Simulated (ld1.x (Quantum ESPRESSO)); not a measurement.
Scattering properties, TM potential for actinium (Ac)

Ac, norm-conserving Troullier–Martins (Kleinman–Bylander form), made with ld1.x (Quantum ESPRESSO) 7.5 (PBEsol, scalar-relativistic). Core [Xe] 4f14 5d10, reference 5f0 6s2 6p6 6d1 7s1.75 7p0.25. Waves: 6s (bound): rc 2.30 bohr; 6p (bound): rc 2.20 bohr; 5f (bound, empty): rc 2.05 bohr; 6d (bound): rc 3.70 bohr. Local part: the d channel. Core correction: Bessel-smoothed model core, default radius (core density twice the valence density).

Occupied shells without a wave of their own: 7p, 7s. They enter only through the test configuration that unscreens the potential, and ld1.x also counts them in the model core charge.

The phase is arctan(r·u′/u) with u = r·R(r), unwrapped; energies in Ry, scanned from -5 to 5 Ry. A pole is an energy at which the radial function vanishes at the test radius. The pseudo phase is shifted by a multiple of π to meet the all-electron one at the reference energy, and phase errors are pseudo minus all-electron; the curves can meet again beyond the range given. Levels narrower than the energy grid can be missing from the lists of poles. n/a: not evaluated, since a narrow level or a reset projector energy made the automatic matching unsafe.

Q: For each channel, where are the poles, and over which energies does the pseudopotential scatter like the atom?

A:

```json
{"channel": "s", "radius (bohr)": "3.98", "reference energy (Ry)": "-3.01", "poles, all-electron": "0.74", "poles, pseudo": "0.23, 2.64", "unbroken range about the reference energy with phases within 0.05 rad": "n/a", "phase error 1 Ry above the reference energy (rad)": "n/a"}
{"channel": "p", "radius (bohr)": "3.98", "reference energy (Ry)": "-1.50", "poles, all-electron": "-1.46, 1.75", "poles, pseudo": "-1.46, 1.59, 4.93", "unbroken range about the reference energy with phases within 0.05 rad": "below 0.0", "phase error 1 Ry above the reference energy (rad)": "-0.004"}
{"channel": "d", "radius (bohr)": "3.98", "reference energy (Ry)": "-0.19", "poles, all-electron": "0.22, 3.41", "poles, pseudo": "0.22, 3.16", "unbroken range about the reference energy with phases within 0.05 rad": "below 1.2", "phase error 1 Ry above the reference energy (rad)": "-0.011"}
{"channel": "f", "radius (bohr)": "3.98", "reference energy (Ry)": "-0.02", "poles, all-electron": "0.06, 2.24", "poles, pseudo": "0.06, 2.46", "unbroken range about the reference energy with phases within 0.05 rad": "below 0.7", "phase error 1 Ry above the reference energy (rad)": "+0.179"}
```

The potential misses its own reference levels by up to 1.0 eV. ld1.x takes every shell without a wave as core, so the model core holds the 7p, 7s electrons as well and exchange and correlation see them twice. This cancels in the reference configuration, but the file is broken for other ones, and its errors say nothing about a proper core correction.

Phases in the p channel:

| E (Ry) | all-electron | pseudo |
| --- | --- | --- |
| -5.00 | 1.452 | 1.452 |
| -4.74 | 1.449 | 1.449 |
| -4.48 | 1.445 | 1.445 |
| -4.22 | 1.440 | 1.440 |
| -3.96 | 1.435 | 1.435 |
| -3.70 | 1.430 | 1.429 |
| -3.44 | 1.423 | 1.423 |
| -3.18 | 1.416 | 1.416 |
| -2.92 | 1.407 | 1.407 |
| -2.66 | 1.396 | 1.396 |
| -2.40 | 1.381 | 1.381 |
| -2.14 | 1.361 | 1.361 |
| -1.88 | 1.322 | 1.322 |
| -1.62 | 1.104 | 1.103 |
| -1.36 | -1.691 | -1.691 |
| -1.10 | -1.780 | -1.780 |
| -0.84 | -1.835 | -1.836 |
| -0.58 | -1.902 | -1.905 |
| -0.32 | -2.012 | -2.021 |
| -0.06 | -2.245 | -2.276 |
| 0.20 | -2.917 | -3.037 |
| 0.46 | -3.953 | -4.048 |
| 0.72 | -4.369 | -4.414 |
| 0.98 | -4.532 | -4.561 |
| 1.24 | -4.617 | -4.642 |
| 1.50 | -4.673 | -4.697 |
| 1.76 | -4.714 | -4.741 |
| 2.02 | -4.749 | -4.783 |
| 2.28 | -4.783 | -4.830 |
| 2.54 | -4.819 | -4.896 |
| 2.80 | -4.864 | -5.014 |
| 3.06 | -4.928 | -5.359 |
| 3.32 | -5.039 | -6.780 |
| 3.58 | -5.306 | -7.490 |
| 3.84 | -6.235 | -7.665 |
| 4.10 | -7.247 | -7.742 |
| 4.36 | -7.539 | -7.789 |
| 4.62 | -7.655 | -7.822 |
| 4.88 | -7.717 | -7.849 |

Timing: the run behind this took 3.9 s of wall time on one thread (processor not recorded).
